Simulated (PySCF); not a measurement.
**Cost of excited-state runs on 4-(methylsulfonyl)phenol (CS(=O)(=O)c1ccc(O)cc1, C₇H₈O₃S)**

Geometry (Å), atoms numbered from 1 in this order:
```xyz
19

C     2.8596    0.5955   -0.1038
S     1.9633   -0.8847    0.3413
O     2.1255   -1.8321   -0.7599
O     2.3572   -1.2308    1.7053
C     0.2644   -0.3705    0.3756
C    -0.5145   -0.5052   -0.7711
C    -1.8456   -0.1077   -0.7414
C    -2.3967    0.4159    0.4358
O    -3.6765    0.8138    0.5170
C    -1.6067    0.5311    1.5885
C    -0.2790    0.1332    1.5589
H     2.5301    0.9344   -1.0938
H     3.9167    0.2960   -0.1295
H     2.6947    1.3634    0.6620
H    -0.0737   -0.9380   -1.6719
H    -2.4694   -0.2133   -1.6341
H    -4.1158    0.6717   -0.3288
H    -2.0633    0.9240    2.4985
H     0.3448    0.1884    2.4539
```

PySCF with density fitting, on 1 thread of an AMD EPYC 9R45 96-Core, shared host. Command: `OMP_NUM_THREADS=1 python excited_run.py task.json out`

**Question.** How long does each of these runs take, and how much memory?
- first hyperpolarisability, CAM-B3LYP/aug-cc-pVDZ; writes grids
- excited states, CAM-B3LYP/aug-cc-pVDZ; Tamm-Dancoff; spin-orbit couplings; 6 states; 5 triplets; quadratic response for 4 states; IEF-PCM water
- excited states, CAM-B3LYP/aug-cc-pVDZ; Tamm-Dancoff; spin-orbit couplings; 6 states; 5 triplets; quadratic response for 4 states; writes grids
- excited states, CAM-B3LYP/aug-cc-pVDZ; two-photon moments; 8 states; quadratic response for 6 states; 0 triplets

**Answer.** 
```tsv
run	level	basis functions	wall time	peak memory (GiB)
first hyperpolarisability	CAM-B3LYP/aug-cc-pVDZ	329	82 s	1.6
excited states	CAM-B3LYP/aug-cc-pVDZ	329	76 s	1.6
excited states	CAM-B3LYP/aug-cc-pVDZ	329	86 s	1.6
excited states	CAM-B3LYP/aug-cc-pVDZ	329	99 s	1.6
```
Times from a shared host are rough.
